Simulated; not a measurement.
Reaction (cleavage of the Al–Si bond): `C[Si](C)(C)[Al]([F])[Cl]` + CH₃NH₂ → `C[NH][Al]([F])[Cl]` + `C[SiH](C)C`

Program: an electronic-structure code. Geometries: PBE0-D4/def2-TZVP. ΔE: electronic, gas phase. CBS: MP2 limit from def2 TZ/QZ plus the TZ coupled-cluster correction, frozen cores. Functionals use def2-TZVPP. Each species was taken in one conformer, which may not be the lowest.

**Question.** Is it downhill or uphill in electronic energy at CCSD(T)/CBS, and by how much? (Best estimate.)

**Answer.** The program gave: Downhill: ΔE = -88.7 kJ/mol.

**Question.** What do these levels give: PBE0-D4, ωB97X-V, PBE, revPBE, r2SCAN, r2SCANh, r2SCAN0, BHLYP, SCS-MP2/def2-TZVPP, CCSD/def2-TZVPP, MP2/def2-QZVPP, HF/CBS(def2)? (Best estimate.)

**Answer.** Computed: PBE0-D4 -73.2, ωB97X-V -86.3, PBE -69.3, revPBE -67.9, r2SCAN -89.3, r2SCANh -89.9, r2SCAN0 -90.6, BHLYP -97.7, SCS-MP2/def2-TZVPP -98.4, CCSD/def2-TZVPP -93.1, MP2/def2-QZVPP -96.4, HF/CBS(def2) -106.0 kJ/mol.

Largest T1 diagnostic among the species: 0.011.

In def2-TZVPP, CCSD(T) changes the Hartree–Fock value by +14.8 kJ/mol (the triples alone add +3.1 kJ/mol) and MP2 changes it by +8.0 kJ/mol. The D4 term adds +3.6 kJ/mol with B3LYP and +2.6 kJ/mol with PBE0; it sums over pairs of atoms, weighted by their polarisabilities, and B3LYP, whose exchange is more repulsive, gets the larger term.

B3LYP here is the variant with VWN-RPA as its local correlation; programs differ in this.

Wall-clock times of runs on species here (7 to 16 atoms): PBE0-D4/def2-TZVPP single point (4 runs), 1.1 to 4.7 s each on 2 to 4 threads, plus one NVIDIA H100 GPU for one of the runs; PBE0-D4/def2-TZVP vibrational analysis (4 runs), 25 s to 4.1 min each on 2 to 4 threads, plus one NVIDIA H100 GPU for one of the runs. The processor was Arm Neoverse V2 (where recorded). Some hosts and some GPUs were shared with other jobs. The program was a development build.
